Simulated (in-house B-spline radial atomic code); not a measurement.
RPA and G0W0 for the beryllium ion Be³⁺, 1s1, highest spin, as one setting changes: the highest l of the empty states. Start: PBE0. A dash marks a level of low quasi-particle weight. Computed with an all-electron radial atomic-structure program (B-spline basis): all electrons, non-relativistic, point nucleus, each spin shell either full or empty, empty states to the listed l with an (l + 1/2)⁻⁴ tail; G0W0 by contour deformation at full frequency.

Relativity, left out, deepens the 1s level by about Z⁴α²/8 hartree.

With one electron the exact correlation energy is zero, so what RPA and GW give is self-correlation.

| highest l of the empty states | RPA summed (Eh) | RPA extrapolated (Eh) | G0W0 level (eV) |
| --- | --- | --- | --- |
| 2 | -0.021068 | -0.021937 | 1s up -217.35 |
| 3 | -0.021597 | -0.021999 | 1s up -217.36 |
| 4 | ? | ? | ? |
| 5 | -0.021888 | -0.022015 | 1s up -217.36 |
| 6 | -0.021935 | -0.022015 | 1s up -217.36 |
| 7 | -0.021961 | -0.022014 | 1s up -217.36 |
| 8 | -0.021976 | -0.022013 | 1s up -217.36 |
| 9 | ? | ? | ? |
| 10 | -0.021991 | -0.022008 | 1s up -217.36 |
| 11 | -0.021995 | -0.022007 | 1s up -217.36 |

Task: What belongs in the row for 4?

Result: RPA summed (Eh): -0.021797; RPA extrapolated (Eh): -0.022011; G0W0 level (eV): 1s up -217.36.

Task: What belongs in the row for 9?

Result: RPA summed (Eh): -0.021986; RPA extrapolated (Eh): -0.022011; G0W0 level (eV): 1s up -217.36.

Cost: 10 timed runs behind this took 0.2 to 0.6 s of wall time each (median 0.45 s), on one thread of Intel Xeon Platinum 8488C (Sapphire Rapids). The hosts were shared, so the times are rough.
